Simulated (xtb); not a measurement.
xtb input (GFN2-xTB):

```bash
xtb mol.xyz --gfn 2 --ohess tight --chrg 0 --uhf 1
```
mol.xyz:
```
9

O      1.83908475     0.47716369    -0.58439603
C      0.56858057     0.25248136    -0.13946542
C     -0.55249512     0.90258889    -0.49572790
C     -1.64012198     0.11653979     0.12018965
C     -1.00834605    -1.02020265     0.62263953
O      0.33707758    -0.93276075     0.53213225
H      2.42572304    -0.02194936     0.05938013
H     -0.65837240     1.73483534    -1.10518075
H     -2.66741763     0.31510451     0.18986520
```

Output:

```
           -------------------------------------------------
          |                Calculation Setup                |
           -------------------------------------------------

           -------------------------------------------------
          |                 G F N 2 - x T B                 |
           -------------------------------------------------

        Reference                      10.1021/acs.jctc.8b01176
      * Hamiltonian:
        H0-scaling (s, p, d)           1.850000    2.230000    2.230000
        zeta-weighting                 0.500000
      * Dispersion:
        s8                             2.700000
        a1                             0.520000
        a2                             5.000000
        s9                             5.000000
      * Repulsion:
        kExp                           1.500000    1.000000
        rExp                           1.000000
      * Coulomb:
        alpha                          2.000000
        third order                    shell-resolved
        anisotropic                    true
        a3                             3.000000
        a5                             4.000000
        cn-shift                       1.200000
        cn-exp                         4.000000
        max-rad                        5.000000

          ...................................................
          :                      SETUP                      :
          :.................................................:
          :  # basis functions                  27          :
          :  # atomic orbitals                  27          :
          :  # shells                           15          :
          :  # electrons                        31          :
          :  max. iterations                   250          :
          :  Hamiltonian                  GFN2-xTB          :
          :  restarted?                      false          :
          :  GBSA solvation                  false          :
          :  PC potential                    false          :
          :  electronic temp.          300.0000000     K    :
          :  accuracy                    1.0000000          :
          :  -> integral cutoff          0.2500000E+02      :
          :  -> integral neglect         0.1000000E-07      :
          :  -> SCF convergence          0.1000000E-05 Eh   :
          :  -> wf. convergence          0.1000000E-03 e    :
          :  Broyden damping             0.4000000          :
          :  net charge                          0          :
          :  unpaired electrons                  1          :
          ...................................................

 iter      E             dE          RMSdq      gap      omega  full diag
   1    -18.2532440 -0.182532E+02  0.459E+00    4.23       0.0  T
   2    -18.2661578 -0.129138E-01  0.318E+00    3.98       1.0  T
   3    -18.2652255  0.932251E-03  0.169E+00    4.21       1.0  T
   4    -18.2761982 -0.109727E-01  0.437E-01    4.03       1.0  T
   5    -18.2775708 -0.137252E-02  0.196E-01    4.11       1.0  T
   6    -18.2777605 -0.189680E-03  0.817E-02    4.08       1.0  T
[...]
     #   Z          #   Z                                           value/Å
     1   8 O        2   6 C                                       1.3380456
     2   6 C        3   6 C                                       1.3663842
     3   6 C        4   6 C                                       1.4286587 (max)
     4   6 C        5   6 C                                       1.3527744
     2   6 C        6   8 O                                       1.3521620
     5   6 C        6   8 O                                       1.3418242
     1   8 O        7   1 H                                       0.9662149 (min)
     3   6 C        8   1 H                                       1.0693782
     4   6 C        9   1 H                                       1.0685720

 * 4 distinct bonds (by element types)

   Z      Z             #   av. dist./Å        max./Å        min./Å
   1 H    6 C           2     1.0689751     1.0693782     1.0685720
   6 C    6 C           3     1.3826057     1.4286587     1.3527744
   1 H    8 O           1     0.9662149     0.9662149     0.9662149
   6 C    8 O           3     1.3440106     1.3521620     1.3380456

           -------------------------------------------------
          |               Frequency Printout                |
           -------------------------------------------------
 projected vibrational frequencies (cm⁻¹)
eigval :       -0.00    -0.00     0.00     0.00     0.00     0.00
eigval :      280.66   347.99   388.88   439.09   603.99   652.94
eigval :      764.80   811.23   817.80   960.83  1014.50  1075.97
eigval :     1094.71  1160.79  1198.71  1326.87  1437.19  1594.96
eigval :     3191.83  3206.51  3503.22
 reduced masses (amu)
   1: 13.28   2: 13.50   3: 11.76   4: 12.58   5: 12.72   6: 13.22   7: 12.94   8:  2.59
   9: 11.78  10: 11.31  11: 12.62  12: 13.51  13:  3.68  14:  7.84  15:  6.63  16: 11.97
  17:  4.01  18:  5.58  19:  9.78  20:  7.89  21:  9.96  22: 11.11  23: 11.56  24: 11.71
  25:  1.87  26:  1.94  27:  1.86
 IR intensities (km·mol⁻¹)
   1:  0.01   2:  0.15   3:  0.22   4:  0.04   5:  0.28   6:  0.18   7: 16.71   8:197.54
   9: 28.27  10:133.32  11: 21.74  12:  7.82  13: 18.55  14: 35.72  15:  7.94  16: 41.22
  17: 38.63  18: 74.13  19:105.67  20: 31.77  21: 17.63  22:283.38  23:184.66  24:212.97
  25:  3.83  26:  6.37  27: 65.17
 Raman intensities (Ä⁴*amu⁻¹)
   1:  0.00   2:  0.00   3:  0.00   4:  0.00   5:  0.00   6:  0.00   7:  0.00   8:  0.00
   9:  0.00  10:  0.00  11:  0.00  12:  0.00  13:  0.00  14:  0.00  15:  0.00  16:  0.00
  17:  0.00  18:  0.00  19:  0.00  20:  0.00  21:  0.00  22:  0.00  23:  0.00  24:  0.00
  25:  0.00  26:  0.00  27:  0.00
 output can be read by thermo (or use thermo option).
 writing <g98.out> molden fake output.
 recommended (thermochemical) frequency scaling factor: 1.0
           -------------------------------------------------
          |             Thermodynamic Functions             |
           -------------------------------------------------

c1  symmetry found (for desy threshold:  0.10E+00) used in thermo

          ...................................................
          :                      SETUP                      :
          :.................................................:
          :  # frequencies                          21      :
          :  # imaginary freq.                       0      :
          :  linear?                             false      :
          :  only rotor calc.                    false      :
          :  symmetry                               c1      :
          :  rotational number                       1      :
          :  scaling factor                  1.0000000      :
          :  rotor cutoff                   50.0000000 cm⁻¹ :
          :  imag. cutoff                  -20.0000000 cm⁻¹ :
          :.................................................:

    mode    ω/cm⁻¹     T·S(HO)/kcal·mol⁻¹    T·S(FR)/kcal·mol⁻¹   T·S(vib)
Note: The following floating-point exceptions are signalling: IEEE_UNDERFLOW_FLAG IEEE_DENORMAL
normal termination of xtb
   ------------------------------------------------------------------------
       1    280.66    -0.45606 ( 99.90%)    -0.54535 (  0.10%)    -0.45615
   ------------------------------------------------------------------------

   temp. (K)  partition function   enthalpy   heat capacity  entropy
                                   cal/mol     cal/K/mol   cal/K/mol   J/K/mol
 298.15  VIB   2.72                 1328.692     12.166      6.447
         ROT  0.846E+05              888.752      2.981     25.529
         INT  0.230E+06             2217.444     15.147     31.976
         TR   0.732E+27             1481.254      4.968     39.147
         TOT                        3698.6978    20.1153    71.1231   297.5789

       T/K    H(0)-H(T)+PV         H(T)/Eh          T*S/Eh         G(T)/Eh
   ------------------------------------------------------------------------
    298.15    0.589425E-02    0.648383E-01    0.337929E-01    0.310455E-01
   ------------------------------------------------------------------------

         :::::::::::::::::::::::::::::::::::::::::::::::::::::
         ::                  THERMODYNAMIC                  ::
         :::::::::::::::::::::::::::::::::::::::::::::::::::::
         :: total free energy         -18.068822838640 Eh   ::
         ::.................................................::
         :: total energy              -18.099868320865 Eh   ::
         :: zero point energy           0.058944089561 Eh   ::
         :: G(RRHO) w/o ZPVE           -0.027898607336 Eh   ::
         :: G(RRHO) contrib.            0.031045482225 Eh   ::
         :::::::::::::::::::::::::::::::::::::::::::::::::::::

optimized geometry written to: xtbopt.xyz

           -------------------------------------------------
          | TOTAL ENERGY              -18.099868320865 Eh   |
          | TOTAL ENTHALPY            -18.035029981123 Eh   |
          | TOTAL FREE ENERGY         -18.068822838640 Eh   |
          | GRADIENT NORM               0.000265174626 Eh/α |
          | HOMO-LUMO GAP               4.267273413585 eV   |
           -------------------------------------------------

------------------------------------------------------------------------
------------------------------------------------------------------------
 total:
 SCF:
 ANC optimizer:
 analytical hessian:
```
